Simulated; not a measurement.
Input (B97M-V/def2-TZVPD):

Input:
```yaml
crystal:
  periodic: [false, false, false]
  atoms:
    - {symbol: W, position_ang: [0.00000000, 0.00000000, 0.00000000]}
    - {symbol: F, position_ang: [0.00000000, 0.00000000, 1.83133360]}
    - {symbol: F, position_ang: [-0.00000000, -0.00000000, -1.83133360]}
basis:
  gaussian:
    orbitals: def2-TZVPD
hamiltonian:
  xc: {name: B97M-V}
magnetization: {spin_polarized: true, initial_magnetization: 2}
output: {forces: true}
```

End of the output:

```
integrals: 0.05 GiB planned
740 factors; their error is unknown
mean field: 0.58 GiB planned
mean field evaluation 1: about -7256.6544 eV, gradient 3.4e1 eV
mean field evaluation 2: about -7224.9745 eV, gradient 1.0e2 eV
mean field evaluation 4: about -7260.0914 eV, gradient 3.3e0 eV
mean field evaluation 8: about -7260.1525 eV, gradient 8.8e-3 eV
mean field evaluation 16: about -7260.1465 eV, gradient 1.6e-4 eV
mean field evaluation 32: about -7260.1465 eV, gradient 1.9e-5 eV
mean field evaluation 64: about -7258.7220 eV, gradient 9.1e-1 eV
mean field -7260.14650328 eV, -266.8054628914 hartree, gradient 1.2e-5 eV, S^2 2.025399; 11 other end points of the search recorded, 0 dependent functions left out
the calculation of the forces begins
reference -7260.14656834 eV, -266.8054652822 hartree; 17, 15 occupied and 106, 108 virtual orbitals, 740 factors
Total energy: -7260.14656834 eV, -266.8054652822 hartree
Atom 0 at     0.000000     0.000000     0.000000 Å, force     0.000000    -0.000000     0.000000 eV/Å
Atom 1 at     0.000000     0.000000     1.831334 Å, force    -0.000000     0.000000    -0.147012 eV/Å
Atom 2 at    -0.000000    -0.000000    -1.831334 Å, force     0.000000     0.000000     0.147012 eV/Å
Dipole moment:    -0.000000    -0.000000    -0.000000 e Å
```

The spin state was set by rule; other spins were not relaxed.
